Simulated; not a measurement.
The gradient vanishes at this geometry of H2OSi2.

```xyz
5

Si    -0.3849    -0.0984    -0.0042
O      1.2316    -0.5171    -0.0047
Si    -1.5749     1.7928     0.0307
H     -1.1324    -1.3987    -0.0366
H      1.8606     0.2216     0.0148
```
Charge 0, spin multiplicity 1.

A frequency calculation with PBE/def2-TZVP, restricted as run follows. What does it show?

Minimum. Harmonic wavenumbers (cm⁻¹): 118, 245, 352, 442, 701, 845, 889, 2130, 3753. Another start of this set ends 1.68 eV lower at this level (bonds 2 H–Si, 2 O–Si, 1 Si–Si; Cs).
